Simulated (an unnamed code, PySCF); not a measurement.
CCl3, SMILES Cl[C-](Cl)Cl, charge -1.

Geometry: r2SCAN-D4/def2-SVPD.

Estimates of the vertical detachment energy (IE) of the anion in eV. Rows of orbital energies are one-electron estimates, which approximate functionals can put far too low.

```json
[
 {"level": "−ε(HOMO), −ε(LUMO), r2SCAN/def2-TZVPD (PySCF)", "IE": "0.67"},
 {"level": "−ε(HOMO), −ε(LUMO), PBE/def2-TZVPD (PySCF)", "IE": "0.44"},
 {"level": "ADC(2)/aug-cc-pVDZ (PySCF)", "IE": "2.80"},
 {"level": "ΔSCF, PBE0/def2-SVPD (unnamed code), final states of multiplicity 2", "IE": "3.47"},
 {"level": "ΔSCF, PBE/def2-SVPD (unnamed code), final states of multiplicity 2", "IE": "3.34"}
]
```

### Question
What vertical singlet–triplet gap does ΔSCF give with PBE0/def2-SVPD (unnamed code) and with PBE/def2-SVPD (unnamed code)? (The exact figures need the calculation; the answer reports its results.)

### Answer
2.98 and 2.87 eV (triplet above singlet where positive).

### Question
Beyond the first one, list the lowest photoelectron lines from ADC(2)/aug-cc-pVDZ (PySCF) with their pole strengths (two spins summed). (An estimate is asked for; the answer gives what the named calculation found.)

### Answer
5.05 eV (1.76), 5.31 eV (1.76), 5.31 eV (1.76), 6.25 eV (1.75), 6.25 eV (1.75).
